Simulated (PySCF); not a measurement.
Correlation energy of Zr²⁺ (zirconium, charge +2)

[Kr] 4d1 5s1, high-spin 3D determinant (an excited configuration). Computed with PySCF 2.14 in aug-cc-pVDZ-PP with ECP28MDF (5s5p4d2f, 54 functions), with a scalar-relativistic core potential. Frozen: 4s2 4p6; 2 electrons correlated.

With two correlated electrons CCSD is exact within the correlated space (frozen core and kept virtual orbitals).

| level | correlation energy (mhartree) |
| --- | --- |
| CCSD | -4.61 |

Diagnostics: T1 = 0.0034, D1 = 0.0064, largest double amplitude 0.023.

Cost of the coupled-cluster step: 0.8 s of wall time on 1 thread of Neoverse-V2 (shared host), for 2 correlated electrons.

Iterations:

```
CC2 = 0
CCSD nocc = (np.int64(2), np.int64(0)), nmo = (50, 50)
frozen orbitals [[0, 1, 2, 3], [0, 1, 2, 3]]
max_cycle = 100
direct = 0
conv_tol = 1e-08
conv_tol_normt = 1e-06
diis_space = 8
diis_start_cycle = 0
Init t2, MP2 energy = -0.00315287634134504
Init E_corr(UCCSD) = -0.00315287634196946
cycle = 1  E_corr(UCCSD) = -0.00412675782259584  dE = -0.000973881481  norm(t1,t2) = 0.014107
cycle = 2  E_corr(UCCSD) = -0.00443998146713978  dE = -0.000313223645  norm(t1,t2) = 0.00545739
cycle = 3  E_corr(UCCSD) = -0.00457928157944023  dE = -0.000139300112  norm(t1,t2) = 0.0035797
cycle = 4  E_corr(UCCSD) = -0.00460220422905188  dE = -2.29226496e-05  norm(t1,t2) = 0.00438765
cycle = 5  E_corr(UCCSD) = -0.00460215122056399  dE = 5.30084879e-08  norm(t1,t2) = 0.00149579
cycle = 6  E_corr(UCCSD) = -0.00460537504032615  dE = -3.22381976e-06  norm(t1,t2) = 0.000321826
cycle = 7  E_corr(UCCSD) = -0.0046050920992635  dE = 2.82941063e-07  norm(t1,t2) = 3.65216e-05
cycle = 8  E_corr(UCCSD) = -0.00460523652012633  dE = -1.44420863e-07  norm(t1,t2) = 9.25909e-06
cycle = 9  E_corr(UCCSD) = -0.00460515674741997  dE = 7.97727064e-08  norm(t1,t2) = 2.1634e-06
cycle = 10  E_corr(UCCSD) = -0.00460517833602418  dE = -2.15886042e-08  norm(t1,t2) = 6.92669e-07
cycle = 11  E_corr(UCCSD) = -0.00460517995662854  dE = -1.62060436e-09  norm(t1,t2) = 1.75159e-07
UCCSD converged
E(UCCSD) = -45.57664224605638  E_corr = -0.004605179956628538
```
